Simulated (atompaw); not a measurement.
# Which change was made? (Pa, PAW (atompaw))

protactinium (Pa), PAW, made with atompaw 4.2.0.5 (PBEsol, scalar-relativistic). Core [Xe] 4f14 5d10, reference 5f2 6s2 6p6 6d1 7s2 7p0. Waves: 6s (bound): rc 2.80 bohr; 7s (bound): rc 2.10 bohr; 6p (bound): rc 2.70 bohr; 7p (bound, empty): rc 3.00 bohr; 6d (bound): rc 3.00 bohr; 6d channel at 0.25 Ry: rc 3.00 bohr; 5f (bound): rc 3.00 bohr; 5f channel at 5.15 Ry: rc 3.00 bohr. Local part: bessel scheme, radius 2.90 bohr. Core correction: smooth core density matched at 1.70 bohr. Augmentation charge: besselshape compensation charge, radius 2.70 bohr; PAW radius 3.00 bohr; waves and projectors: custom polynom2 7 10 vanderbiltortho.

Cutoffs, loose and tight: the cutoffs (Ry, on a coarse ladder) from which the occupation-weighted sum of valence levels, in a spherical-Bessel basis at the reference potential, stays within 10 and 1 mRy of its value at 400 Ry. They see the waves, projectors and local potential, not the compensation charge or the core.

The base gives: outcome: generated; cutoff, loose: 30 Ry; cutoff, tight: 60 Ry; bound ghosts: none.

Question: After one change the result is: outcome: generated; cutoff, loose: 35 Ry; cutoff, tight: 110 Ry; bound ghosts: none. Which change was it?
A. wave 5f (bound): rc 3.00 bohr becomes 5f (bound): rc 1.62 bohr
B. wave 5f (bound): rc 3.00 bohr becomes 5f (bound): rc 1.76 bohr
C. wave 5f (bound): rc 3.00 bohr becomes 5f (bound): rc 1.94 bohr

Answer: C. The others give: wave 5f (bound): rc 3.00 bohr becomes 5f (bound): rc 1.76 bohr → outcome: generated; cutoff, loose: 50 Ry; cutoff, tight: 230 Ry; bound ghosts: none | wave 5f (bound): rc 3.00 bohr becomes 5f (bound): rc 1.62 bohr → outcome: generated; cutoff, loose: 160 Ry; cutoff, tight: 300 Ry; bound ghosts: none.

Time and hardware: 4 timed runs behind this needed 7.4 to 7.5 s of wall time each, on one thread (processor not recorded).
